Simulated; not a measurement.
All-electron atom: the phosphorus ion P10+ in 1s1 2s2 2p2 (not the ground configuration). Method: scalar-relativistic Kohn-Sham, PBEsol, spin-polarised, spherical densities, finite nucleus; open shells are filled with parallel spins first; Fermi nuclear charge, rms radius 3.1889 fm; computed with a radial shooting solver on a logarithmic mesh with Libxc functionals.

Normalised radial functions P(r) = r R(r), r in bohr:

| r | 1s up | 2p up | 2p down |
|---|---|---|---|
| 0.009744 | 0.9840 | 0.0135 | 0.0126 |
| 0.01073 | 1.0667 | 0.0162 | 0.0151 |
| 0.01181 | 1.1546 | 0.0194 | 0.0182 |
| 0.013 | 1.2477 | 0.0233 | 0.0218 |
| 0.01431 | 1.3459 | 0.0279 | 0.0261 |
| 0.01575 | 1.4490 | 0.0334 | 0.0312 |
| 0.01733 | 1.5565 | 0.0399 | 0.0373 |
| 0.01923 | 1.6775 | 0.0484 | 0.0452 |
| 0.02117 | 1.7926 | 0.0577 | 0.0540 |
| 0.0233 | 1.9099 | 0.0687 | 0.0643 |
| 0.02565 | 2.0284 | 0.0817 | 0.0764 |
| 0.02824 | 2.1466 | 0.0970 | 0.0908 |
| 0.03108 | 2.2629 | 0.1150 | 0.1076 |
| 0.03421 | 2.3753 | 0.1360 | 0.1273 |
| 0.03796 | 2.4900 | 0.1627 | 0.1523 |
| 0.04179 | 2.5867 | 0.1915 | 0.1793 |
| 0.046 | 2.6718 | 0.2247 | 0.2105 |
| 0.05063 | 2.7423 | 0.2629 | 0.2464 |
| 0.05574 | 2.7952 | 0.3066 | 0.2874 |
| 0.06135 | 2.8274 | 0.3563 | 0.3342 |
| 0.06753 | 2.8360 | 0.4123 | 0.3870 |
| 0.07494 | 2.8159 | 0.4806 | 0.4515 |
| 0.08249 | 2.7679 | 0.5509 | 0.5180 |
| 0.0908 | 2.6902 | 0.6280 | 0.5913 |
| 0.09995 | 2.5827 | 0.7119 | 0.6712 |
| 0.11 | 2.4461 | 0.8018 | 0.7571 |
| 0.1211 | 2.2825 | 0.8969 | 0.8484 |
| 0.1333 | 2.0953 | 0.9957 | 0.9438 |
| 0.1479 | 1.8715 | 1.1047 | 1.0504 |
| 0.1628 | 1.6518 | 1.2045 | 1.1493 |
| 0.1792 | 1.4266 | 1.3006 | 1.2455 |
| 0.1973 | 1.2031 | 1.3893 | 1.3361 |
| 0.2172 | 0.9886 | 1.4668 | 1.4178 |
| 0.239 | 0.7893 | 1.5289 | 1.4860 |
| 0.2631 | 0.6107 | 1.5713 | 1.5361 |
| 0.292 | 0.4447 | 1.5907 | 1.5650 |
| 0.3214 | 0.3189 | 1.5807 | 1.5646 |
| 0.3538 | 0.2193 | 1.5419 | 1.5359 |
| 0.3894 | 0.1439 | 1.4738 | 1.4780 |
| 0.4286 | 0.0898 | 1.3777 | 1.3918 |
| 0.4718 | 0.0530 | 1.2570 | 1.2799 |
| 0.5194 | 0.0294 | 1.1167 | 1.1469 |
| 0.5763 | 0.0144 | 0.9505 | 0.9863 |
| 0.6344 | 0.0069 | 0.7922 | 0.8307 |
| 0.6983 | 0.0030 | 0.6374 | 0.6763 |
| 0.7686 | 0.0012 | 0.4936 | 0.5304 |
| 0.8461 | 0.0004 | 0.3665 | 0.3994 |
| 0.9314 | 0.0001 | 0.2599 | 0.2875 |
| 1.025 | 0.0000 | 0.1752 | 0.1969 |
| 1.138 | 0.0000 | 0.1072 | 0.1227 |
| 1.252 | 0.0000 | 0.0638 | 0.0745 |
| 1.378 | 0.0000 | 0.0355 | 0.0422 |
| 1.517 | 0.0000 | 0.0183 | 0.0222 |

1s up: eigenvalue -2646.8 eV, 0 radial nodes, <r> = 0.101 bohr, 90 % of the charge inside 0.180 bohr. 2p up: eigenvalue -477.13 eV, 0 radial nodes, <r> = 0.378 bohr, 90 % of the charge inside 0.613 bohr. 2p down (empty): eigenvalue -455.98 eV, 0 radial nodes, <r> = 0.391 bohr, 90 % of the charge inside 0.632 bohr.

Run time: the calculation behind this took 0.07 s on one thread (processor not recorded).
